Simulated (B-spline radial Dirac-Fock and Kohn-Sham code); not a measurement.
# Binding energies of Cr⁵⁺

System: chromium as Cr⁵⁺, configuration [Ar] 3d1, inside a Watson sphere of charge -5 and radius 1.6 Å (a model of the Madelung potential; inside it an electron's potential energy is raised by 45.0 eV); nuclear rms radius 3.6452 fm (A = 52).

These are calculated numbers from an atomic code on a B-spline grid; the model is Dirac-Fock energy differences between relaxed states, corrected for Breit and QED terms. Correlation energy is missing from these numbers. Energies are counted from the vacuum level.

All terms are in eV, carry their sign (relaxation lowers the binding energy) and add up to the binding energy; ⟨r⟩ is the mean radius of the orbital in the initial state.

| subshell | −ε (Koopmans) | relaxation | Gaunt | retardation | self-energy | vacuum polarisation | binding energy | ⟨r⟩ (bohr) |
| --- | --- | --- | --- | --- | --- | --- | --- | --- |
| 1s | 6088.0 | -32.57 | -6.40 | 0.38 | -2.97 | 0.24 | 6046.7 | 0.064 |
| 2s | 769.6 | -10.13 | -0.38 | 0.00 | -0.28 | 0.02 | 758.8 | 0.291 |
| 2p1/2 | 656.4 | -11.60 | -0.71 | 0.07 | 0.04 | 0.00 | 644.2 | 0.257 |
| 2p3/2 | 647.6 | -11.44 | -0.48 | 0.07 | 0.02 | 0.00 | 635.7 | 0.260 |
| 3s | 129.3 | -1.43 | -0.04 | 0.00 | -0.04 | 0.00 | 127.8 | 0.861 |
| 3p1/2 | 93.21 | -1.41 | -0.08 | 0.01 | 0.01 | 0.00 | 91.73 | 0.894 |
| 3p3/2 | 91.97 | -1.38 | -0.05 | 0.01 | 0.00 | 0.00 | 90.56 | 0.900 |
| 3d | 45.66 | -1.15 | 0.01 | 0.00 | 0.00 | 0.00 | 44.53 | 0.952 |

For the deepest level, K (1s), the Breit terms make up -0.100 % of the binding energy, QED -0.045 % and orbital relaxation -0.539 %.

Spin-orbit splittings: 2p 8.42 eV, 3p 1.17 eV.
